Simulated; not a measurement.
Results at the PBE0-D4/def2-TZVP geometry: HOMO energy (PBE0/def2-TZVPP) -6.73 eV; HOMO–LUMO gap (ωB97M-V/def2-TZVPP) 9.72 eV; ideal-gas entropy at 298 K and 1 bar (rigid rotor, harmonic PBE0-D4/def2-TZVP) 338 J/(mol·K).

(1) Which molecule gave them?
A. `[CH3][Ge][O][SiH3]`
B. `ClC1=C[SiH2]1`
C. `[CH3][GeH]1[O][SiH2]1`
D. `N[SiH]1SS1`

Results:

(1) C. The others give `N[SiH]1SS1`: -6.15, 8.88, 336; `[CH3][Ge][O][SiH3]`: -6.55, 8.52, 368; `ClC1=C[SiH2]1`: -7.80, 11.21, 296.

Wall times of runs on species here: PBE0-D4/def2-TZVP vibrational analysis (4 runs), 88 s to 7.9 min each. They ran on 2 to 4 threads of Arm Neoverse V2 or virtual AMD Turin (where recorded). Some shared hosts; development build.
